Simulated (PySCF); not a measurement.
SMILES C(CC)CN (C4H11N) (GFN2-xTB optimised geometry):

```
16

C      1.573    -1.522     0.000
C      0.049    -1.522     0.000
C     -0.553    -0.118     0.000
C     -0.296     0.656    -1.301
N     -0.959     1.946    -1.376
H      1.963    -1.088    -0.917
H      1.949    -2.540     0.080
H      1.954    -0.950     0.843
H     -0.304    -2.051     0.889
H     -0.314    -2.067    -0.874
H     -0.147     0.451     0.842
H     -1.635    -0.199     0.146
H      0.774     0.837    -1.425
H     -0.642     0.061    -2.152
H     -0.653     2.540    -0.611
H     -1.963     1.829    -1.285
```

Computed with PBE0/def2-TZVP run with PySCF.

Problem. What are the frontier orbital energies and the dipole moment?

Solution. HOMO-2 -9.25 eV, HOMO-1 -9.12 eV, HOMO -6.66 eV, LUMO 1.14 eV, LUMO+1 1.52 eV; dipole moment 1.40 D.

On the same geometry PBE/def2-TZVP run with PySCF gives HOMO-2 -7.85 eV, HOMO-1 -7.72 eV, HOMO -5.19 eV, LUMO 0.33 eV, LUMO+1 0.70 eV; dipole moment 1.34 D.

Meta-Löwdin charges at PBE0/def2-TZVP: C1 -0.35, C2 -0.19, C3 -0.21, C4 -0.10, N5 -0.52, H6 0.11, H7 0.12, H8 0.11, H9 0.11, H10 0.10, H11 0.09, H12 0.10, H13 0.11, H14 0.11, H15 0.21, H16 0.21.
